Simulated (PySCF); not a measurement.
HClTe (SMILES Cl[TeH]), singlet, geometry from GFN2-xTB (core potentials on Te).

The PySCF input:
```python
from pyscf import gto, scf, dft, solvent

mol = gto.Mole()
mol.atom = '''
    Te   -0.30154657   -0.28540309    0.38677778
    H    -1.32486444   -0.80170241   -0.79095658
    Cl    1.00031094    0.92015664   -1.13655813
'''
mol.basis = 'def2-svp'
mol.ecp = {'Te': 'def2-svp'}
mol.verbose = 4
mol.build()

mf = dft.RKS(mol)
mf.xc = 'b3lyp'
mf = mf.PCM()
mf.with_solvent.method = 'SS(V)PE'
mf.with_solvent.eps = 7.4257
mf.kernel()
mf.analyze()
```

Q: What is the computed nuclear repulsion energy (B3LYP/def2-SVP, SS(V)PE(tetrahydrofuran) in PySCF)?

A: 103.1398 Eh

Q: Predict the HOMO-LUMO gap from B3LYP/def2-SVP, SS(V)PE(tetrahydrofuran).

A: 3.71 eV

Q: What number of basis functions does B3LYP/def2-SVP, SS(V)PE(tetrahydrofuran) give?

A: 49

Q: Predict the dipole moment from B3LYP/def2-SVP, SS(V)PE(tetrahydrofuran).

A: 2.49 D

Q: Predict the HOMO energy from B3LYP/def2-SVP, SS(V)PE(tetrahydrofuran).

A: -6.12 eV
